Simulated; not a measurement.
Values are calculated unless marked as measured or tabulated.
Q: Neutral uranium, configuration [Rn] 5f3 6d1 7p2 (not the ground configuration). Level of theory: Dirac Kohn-Sham, BP86, spin-unpolarised, spherical densities, finite nucleus; open shells fill j = l - 1/2 first; Fermi nuclear charge, rms radius 5.8571 fm (a radial shooting solver on a logarithmic mesh with Libxc functionals).

Spin-orbit splittings of the eigenvalues, e(l+1/2) - e(l-1/2), with zeta = 2 splitting/(2l+1) and mean radii in bohr:

shell  occ.  splitting (eV)  zeta (eV)  <r> j=l-1/2  <r> j=l+1/2
2p        6               ?          ?      0.04576      0.05599
3p        6           881.9      587.9       0.1382       0.1566
3d       10           179.0      71.59       0.1351       0.1405
4p        6           229.9      153.2       0.3183       0.3548
4d       10           42.29      16.92       0.3516       0.3626
4f       14           11.01      3.147       0.3521       0.3575
5p        6           54.33      36.22       0.6950       0.7741
5d       10           8.052      3.221       0.8685       0.8967
5f        3          0.8290     0.2369        1.470        1.522
6p        6           8.863      5.908        1.651        1.888
6d        1          0.5446     0.2178        3.009        3.194
7p        2          0.6847     0.4565        5.077        5.821

Estimate the 2p splitting.

A: 3828 eV (zeta = 2552 eV).

The calculation behind this took 0.17 s (wall time) on one thread (processor not recorded).
